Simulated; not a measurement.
Values are calculated unless marked as measured or tabulated.
Species: Cf II. Configuration: [Rn] 5f10 7s1 (the NIST ground configuration). Level of theory: non-relativistic Kohn-Sham, r2SCAN, spin-polarised, spherical densities, point nucleus; open shells are filled with parallel spins first (spin-orbit coupling, left out, can overturn this in heavy ions); meta-GGA in the generalised Kohn-Sham scheme; relativity is left out, which matters for an element this heavy (a radial shooting solver on a logarithmic mesh with Libxc functionals).

Normalised radial functions P(r) = r R(r), r in bohr:

```
   r/bohr * 6s up (the largest magnitude, 0.97, reaches the edge; | marks zero)
 0.002198                             | *
 0.002579                             | *
 0.003027                             | *
 0.003552                             | *
 0.004168                             |  *
 0.004891                             |  *
 0.005786                             |  *
  0.00679                             |  *
 0.007968                             |  *
 0.009351                             |  *
  0.01097                             |  *
  0.01288                             | *
  0.01523                             | *
  0.01788                             |*
  0.02098                            *|
  0.02462                           * |
  0.02889                          *  |
  0.03417                         *   |
   0.0401                        *    |
  0.04706                        *    |
  0.05523                         *   |
  0.06481                           * |
  0.07606                             |*
  0.08997                             |   *
   0.1056                             |      *
   0.1239                             |      *
   0.1454                             |    *
   0.1706                             |*
   0.2002                         *   |
   0.2369                    *        |
    0.278                   *         |
   0.3262                       *     |
   0.3828                             |*
   0.4492                             |        *
   0.5314                             |             *
   0.6236                             |            *
   0.7318                             |     *
   0.8588                        *    |
    1.008             *               |
    1.183     *                       |
    1.399  *                          |
    1.642    *                        |
    1.927         *                   |
    2.261               *             |
    2.653                     *       |
    3.113                         *   |
    3.683                           * |
    4.322                            *|
    5.072                             *
    5.952                             *
    6.985                             *
    8.197                             *
    9.696                             *
    11.38                             *
    13.35                             *
```

6s up: eigenvalue -45.707 eV, 5 radial nodes at r = 0.0195, 0.0720, 0.176, 0.376, 0.802 bohr, <r> = 1.55 bohr, 90 % of the charge inside 2.21 bohr.

Timing: the calculation behind this took 0.25 s on one thread (processor not recorded).
